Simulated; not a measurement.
Species: Ra3+. Configuration: [Hg] 6p4 5f1 (not the ground configuration).

Calculated with a radial shooting solver on a logarithmic mesh with Libxc functionals: scalar-relativistic Kohn-Sham, r2SCAN, spin-polarised, spherical densities, finite nucleus; open shells are filled with parallel spins first (spin-orbit coupling, left out, can overturn this in heavy ions); meta-GGA in the generalised Kohn-Sham scheme; Fermi nuclear charge, rms radius 5.7211 fm.

Energy parts (eV):
| part | energy |
|---|---|
| total | -679288.78 |
| kinetic | 784535.43 |
| electron-nucleus | -1705737.46 |
| Hartree | 253779.49 |
| exchange-correlation | -11866.23 |

Orbitals (lengths in bohr, moments of r in powers of bohr; <r^-3> diverges for s and p1/2):
orbital  occ.  eigenvalue (eV)      <r^2>  <r^-3>
1s up       1        -104266.4  0.0002964       -
1s down     1        -104266.3  0.0002964       -
2s up       1        -19216.42   0.004452       -
2s down     1        -19216.41   0.004452       -
2p up       3        -16199.64   0.003897   39430
2p down     3        -16199.59   0.003897   39430
3s up       1        -4798.408    0.02849       -
3s down     1        -4798.311    0.02849       -
3p up       3        -3947.564    0.03010    9420
3p down     3        -3947.454    0.03010    9420
3d up       5        -3155.068    0.02503    1084
3d down     5        -3154.973    0.02503    1084
4s up       1        -1203.324     0.1333       -
4s down     1        -1203.198     0.1333       -
4p up       3        -923.8275     0.1540    2411
4p down     3        -923.7117     0.1540    2411
4d up       5        -623.2661     0.1698   250.5
4d down     5        -623.1346     0.1698   250.6
4f up       7        -298.9816     0.1773   54.23
4f down     7        -298.8118     0.1772   54.25
5s up       1        -269.9239     0.6018       -
5s down     1        -269.4774     0.6017       -
5p up       3        -186.6399     0.7678   521.5
5p down     3        -186.1699     0.7661   521.8
5d up       5         -94.4489      1.136   42.05
5d down     5         -93.6870      1.120   42.48
5f up       1         -18.3572      4.443   2.631
5f down     0         -16.1735      4.472   2.805
6s up       1         -59.9459      3.085       -
6s down     1         -57.2137      3.057       -
6p up       3         -40.4457      4.436   82.95
6p down     1         -37.5110      4.499   82.94

The highest occupied level is 5f up at -18.357 eV. The electron density at the nucleus is 4.846e+06 e/bohr^3 (large components only).

Run on one thread of a shared host, so times are rough (Arm Neoverse V2): 0.28 s of CPU time, 0.28 s wall, 12 iterations on 2259 mesh points.
